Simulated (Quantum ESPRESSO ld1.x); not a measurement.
The numbers below are computed, except where a source is named.
Np III, 91 electrons, occupied as [Xe] 4f14 5d10 5f5 6s1 6p6 7p1 (not the ground configuration). Code: ld1.x of Quantum ESPRESSO 7.5. Model: Dirac Kohn-Sham, LDA (Slater exchange, Perdew-Zunger correlation), spin-unpolarised, spherical densities, point nucleus; open shells are shared between the two j in proportion to 2j + 1.

Radial electron density D(r) = 4 pi r^2 rho(r):

| r (bohr) | D(r) (e/bohr) |
|---|---|
| 0.001211 | 31.39 |
| 0.001667 | 46.09 |
| 0.002296 | 65.53 |
| 0.003162 | 89.15 |
| 0.004389 | 114.9 |
| 0.006045 | 135.7 |
| 0.008324 | 145.1 |
| 0.01146 | 139.7 |
| 0.01591 | 128.2 |
| 0.02191 | 132.6 |
| 0.03018 | 160.8 |
| 0.04156 | 180.5 |
| 0.05769 | 159.5 |
| 0.07945 | 147.9 |
| 0.1094 | 174.3 |
| 0.1507 | 147.0 |
| 0.2092 | 108.9 |
| 0.2881 | 127.1 |
| 0.3967 | 84.40 |
| 0.5463 | 44.15 |
| 0.7584 | 36.04 |
| 1.044 | 20.08 |
| 1.438 | 11.08 |
| 1.981 | 5.320 |
| 2.749 | 1.369 |
| 3.786 | 0.4515 |
| 5.214 | 0.2056 |
| 7.181 | 0.03272 |
| 9.968 | 0.0009658 |

D(r) has 4 maxima, at r = 0.00866, 0.0416, 0.116, 0.286 bohr, and minima at 0.0178, 0.0733, 0.206 bohr, inside which lie 2.08, 10.93, 30.25 electrons.

Time and hardware: the calculation behind this took 0.91 s of wall time on one thread (processor not recorded).
